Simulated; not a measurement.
The numbers below are computed, except where a source is named.
Rn2+, configuration [Hg] 6p4.

Code: a radial shooting solver on a logarithmic mesh with Libxc functionals. Model: Dirac Kohn-Sham, BLYP, spin-unpolarised, spherical densities, finite nucleus; open shells are shared between the two j in proportion to 2j + 1; Fermi nuclear charge, rms radius 5.6915 fm.

Energy parts (eV):
total: -642514.18
kinetic: 761136.20
electron-nucleus: -1635152.91
Hartree: 243061.63
exchange-correlation: -11559.10

Orbitals (lengths in bohr, moments of r in powers of bohr; r(90%) holds 90 % of the orbital's charge):
\begin{tabular}{lrrrrr}
orbital & occ. & eigenvalue (eV) & r(90%) & <1/r> & <r> \\ \hline
1s1/2 & 2 & -98383.77 & 0.0277 & 109.2 & 0.01505 \\
2s1/2 & 2 & -17915.82 & 0.0985 & 27.24 & 0.06253 \\
2p1/2 & 2 & -17248.64 & 0.0857 & 27.21 & 0.05102 \\
2p3/2 & 4 & -14497.47 & 0.0982 & 21.08 & 0.06045 \\
3s1/2 & 2 & -4407.835 & 0.240 & 9.968 & 0.1626 \\
3p1/2 & 2 & -4102.773 & 0.231 & 9.883 & 0.1532 \\
3p3/2 & 4 & -3480.570 & 0.255 & 8.274 & 0.1703 \\
3d3/2 & 4 & -2981.432 & 0.229 & 8.176 & 0.1475 \\
3d5/2 & 6 & -2851.141 & 0.236 & 7.830 & 0.1526 \\
4s1/2 & 2 & -1065.293 & 0.511 & 4.253 & 0.3566 \\
4p1/2 & 2 & -930.4137 & 0.517 & 4.145 & 0.3563 \\
4p3/2 & 4 & -773.9859 & 0.567 & 3.590 & 0.3916 \\
4d3/2 & 4 & -554.7471 & 0.583 & 3.400 & 0.3924 \\
4d5/2 & 6 & -525.6028 & 0.599 & 3.279 & 0.4034 \\
4f5/2 & 6 & -239.3903 & 0.635 & 2.975 & 0.4044 \\
4f7/2 & 8 & -232.3473 & 0.644 & 2.929 & 0.4102 \\
5s1/2 & 2 & -220.2925 & 1.09 & 1.822 & 0.7695 \\
5p1/2 & 2 & -171.3213 & 1.16 & 1.706 & 0.8110 \\
5p3/2 & 4 & -138.5451 & 1.28 & 1.503 & 0.8951 \\
5d3/2 & 4 & -68.1873 & 1.56 & 1.251 & 1.055 \\
5d5/2 & 6 & -63.7401 & 1.61 & 1.207 & 1.089 \\
6s1/2 & 2 & -40.1841 & 2.59 & 0.7216 & 1.810 \\
6p1/2 & 1.33333 & -28.0014 & 3.01 & 0.6209 & 2.080 \\
6p3/2 & 2.66667 & -23.6170 & 3.37 & 0.5467 & 2.328 \\
7s1/2 & 0 & -11.7925 & 5.94 & 0.3013 & 4.209 \\
\end{tabular}

The highest occupied level is 6p3/2 at -23.617 eV. The electron density at the nucleus is 3.761e+06 e/bohr^3. For comparison, the ionisation energy in NIST's Atomic Spectra Database is 29 eV (semi-empirical). In exact Kohn-Sham theory the highest level is minus the ionisation energy, but local and semilocal functionals leave it too shallow, through self-interaction and a potential that decays too fast; potentials with the right tail come closer. Summed over all electrons, <r^2> = 56.12 bohr^2, which gives a Langevin (diamagnetic) susceptibility term of -44.4 x 10^-6 cm^3/mol. The density falls to 0.001 e/bohr^3 at r = 4.03 bohr.

Beside tabulated values, note that spin-unpolarised runs miss the spin-polarisation part of the exchange energy of open shells.

The calculation behind this took 0.19 s of wall time on one thread (processor not recorded).
